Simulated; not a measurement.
Reactions of `BO[CH2][GeH3]`.

Calculated with an electronic-structure code (gas phase, PBE0-D4/def2-TZVP geometries, no zero-point term in ΔE). CBS: MP2 limit from def2 TZ/QZ plus the TZ coupled-cluster correction, frozen cores. This one scheme is used for every species. DFT in def2-TZVPP. For Ge outer-core shells are correlated without core-valence functions, which leaves a few kJ/mol of doubt a bond. Scalar relativity is left out up to krypton. Each species was taken in one conformer, which may not be the lowest.

```
                                                            reaction  CCSD(T)/CBS(def2) (kcal/mol)
  `BO[CH2][GeH3]` + `NC1=C[SiH2]1` → `[GeH3][NH]C1=C[SiH2]1` + `BOC`                          -9.0
                             `BO[CH2][GeH3]` + `CC` → `BOCCC` + GeH₄                           0.0
          `BO[CH2][GeH3]` + `C[SiH2]N` → `C[SiH2][NH][GeH3]` + `BOC`                          -8.8
`BO[CH2][GeH3]` + `[OH][AlH][OH]` → `B[O][AlH][OH]` + `O[CH2][GeH3]`                             ?
       `BO[CH2][GeH3]` + `CO[SiH2]N` → `BN[SiH2]OC` + `O[CH2][GeH3]`                           4.2
                     `BO[CH2][GeH3]` + `NBS` → `NB[S][GeH3]` + `BOC`                         -16.9
                    `BO[CH2][GeH3]` + `NCS` → `SC[NH][GeH3]` + `BOC`                             ?
                   `BO[CH2][GeH3]` + `O[SiH3]` → `BOCO[SiH3]` + GeH₄                             ?
                      `BO[CH2][GeH3]` + HCl → `Cl[CH2][GeH3]` + `BO`                          -7.2
                                  `BO[CH2][GeH3]` → `BOC` + `[GeH2]`                          34.4
```

Q: Fill in the missing values. (An estimate is asked.)

A: The calculation gave: `BO[CH2][GeH3]` + `[OH][AlH][OH]` → `B[O][AlH][OH]` + `O[CH2][GeH3]`: +2.2 kcal/mol; `BO[CH2][GeH3]` + `NCS` → `SC[NH][GeH3]` + `BOC`: -9.0 kcal/mol; `BO[CH2][GeH3]` + `O[SiH3]` → `BOCO[SiH3]` + GeH₄: +7.3 kcal/mol.

Largest T1 diagnostic: 0.014, for `BO`.

Wall-clock times of runs on species here (2 to 14 atoms): PBE0-D4/def2-TZVPP single point (24 runs), 0.2 to 6 s each; PBE0-D4/def2-TZVP vibrational analysis (19 runs), 1.5 s to 4 min each. They ran on 2 to 4 threads of various AMD EPYC, Arm Neoverse and Intel Xeon processors (where recorded). Some hosts were shared, so the times are rough. The program was a development build.
